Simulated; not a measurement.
Fm, 100 electrons, occupied as [Rn] 5f12 7s1 7d1 (not the ground configuration). All-electron calculation, Dirac Kohn-Sham, PBE, spin-unpolarised, spherical densities, finite nucleus; open shells fill j = l - 1/2 first; Fermi nuclear charge, rms radius 5.89 fm (estimated from 0.836 A^(1/3) + 0.57 fm). Program: a radial shooting solver on a logarithmic mesh with Libxc functionals.

Normalised radial functions P(r) = r R(r) (large component), r in bohr:

| r | 7d5/2 |
|---|---|
| 0.001226 | 0.0000 |
| 0.002095 | 0.0000 |
| 0.003552 | 0.0000 |
| 0.006071 | 0.0002 |
| 0.01038 | 0.0007 |
| 0.01774 | 0.0028 |
| 0.03031 | 0.0088 |
| 0.05181 | 0.0206 |
| 0.08855 | 0.0256 |
| 0.1513 | -0.0065 |
| 0.2587 | -0.0359 |
| 0.4421 | 0.0296 |
| 0.7556 | 0.0393 |
| 1.291 | -0.0796 |
| 2.207 | -0.1320 |
| 3.773 | -0.0422 |
| 6.448 | 0.1586 |
| 11.02 | 0.3295 |
| 18.84 | 0.1497 |
| 32.19 | 0.0096 |

7d5/2 (empty): eigenvalue -0.683 eV, 4 radial nodes at r = 0.141, 0.368, 0.923, 4.30 bohr, <r> = 12.3 bohr, 90 % of the charge inside 17.4 bohr.

Cost: the run behind this needed 0.19 s (wall time) on one thread (processor not recorded).
